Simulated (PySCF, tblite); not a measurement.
Compound: C6H6FNO2.
Geometry (GFN2-xTB, Å), atoms numbered from 1 in this order:
```xyz
16
C6H6FNO2 angstrom
C     -3.2233   -0.4545   -0.2751
C     -1.8073   -0.2426   -0.6590
C     -0.8212    0.0646    0.1833
F     -1.0422    0.2123    1.5066
C      0.5763    0.2669   -0.2487
O      0.9429    0.2152   -1.3957
O      1.3815    0.5338    0.7890
C      2.7579    0.7345    0.4915
C      3.4787   -0.5240    0.4514
N      4.0264   -1.5249    0.4221
H     -3.8515    0.2856   -0.7704
H     -3.3553   -0.3741    0.8004
H     -3.5539   -1.4368   -0.6092
H     -1.5383   -0.3395   -1.7007
H      3.1593    1.3646    1.2907
H      2.8623    1.2278   -0.4852
```

Level of theory: PBE0/pcSseg-1 in PySCF (dipole) on a GFN2-xTB geometry, gas phase.

Masses are those of the commonest isotopes; rigid-rotor values at the optimised geometry. The values belong to one conformer with, in the numbering `[CH3:1]/[CH:2]=[C:3](\[F:4])[C:5](=[O:6])[O:7][CH2:8][C:9]#[N:10]`, C2–C3–C5–O6 2°, C3–C5–O7–C8 179°, C5–O7–C8–C9 -86°.

**Question.** What are A, B and C (MHz)?

**Answer.** Ia = 156.01, Ib = 780.29, Ic = 826.22 u·Å²; 505379 MHz·u·Å²/I gives A = 3239, B = 647.7, C = 611.7 MHz.

**Question.** Classify the top.

**Answer.** A near-prolate asymmetric top: κ = (2 × 647.7 − 3239 − 611.7)/(3239 − 611.7) = -0.97.

**Question.** Is it planar, by Δ = Ic − Ia − Ib?

**Answer.** Not planar: Δ = Ic − Ia − Ib = -110.08 u·Å². For a rigid frame Δ = −2 Σ m c², so Σ m c² = 55.04 u·Å² lies off the ab plane: 6.71 from hydrogen and 48.34 from heavier atoms. The atom farthest from that plane is 1.50 Å away.

**Question.** Which lines would a microwave search look for?

**Answer.** The dipole components are |μa| = 2.87 D, |μb| = 0.66 D, |μc| = 2.53 D. The squared components, which scale the intensities, stand as 1.00 : 0.05 : 0.78 (a : b : c). Some lines, for components of 0.1 D or more:

```
type  branch         J(Ka,Kc)    MHz  lower level (cm⁻¹)
   b       R  3(0,3) ← 2(1,2)   1221               0.211
   a       R  3(2,1) ← 2(2,0)   3780               0.474
   a       R  4(1,3) ← 3(1,2)   5109               0.343
   c       Q  4(2,3) ← 4(1,3)   7650               0.513
   b       R  2(2,1) ← 1(1,0)  10330               0.130
   c       R  4(2,3) ← 3(1,3)  12974               0.335
   b       R  4(2,2) ← 3(1,3)  12980               0.335
   c       Q  4(3,2) ← 4(2,2)  13044               0.768
   b       Q  3(3,1) ← 3(2,2)  13049               0.600
   c       R  4(3,1) ← 3(2,1)  18085               0.600
   c       Q  5(4,2) ← 5(3,2)  18267               1.414
   b       Q  4(4,1) ← 4(3,2)  18267               1.204
   b       R  5(3,2) ← 4(2,3)  19348               0.768
   c       R  5(5,0) ← 4(4,0)  29784               1.813
```

**Question.** Estimate the classical rotational partition function at 10 K, 50 K and 298.15 K.

**Answer.** Point group C1, symmetry number σ = 1; q = (√π/σ)·√((kT/h)³/(ABC)), k/h = 20836.6 MHz/K: 4710 at 10 K, 52600 at 50 K, 766000 at 298.15 K.

Its GFN2-xTB frequencies are all real (lowest 21 cm⁻¹). Zero-point vibration and centrifugal distortion are left out. A rigid rotor knows nothing of internal rotation, which can split or shift real lines. Quadrupole hyperfine structure (14N) is left out.

Hardware: one thread of an Arm Neoverse N1, shared host. Cost: 50 s of wall time, 0.86 GiB resident at most. This is the PBE0/pcSseg-1 job that gave the dipole, with the shieldings it also computed.
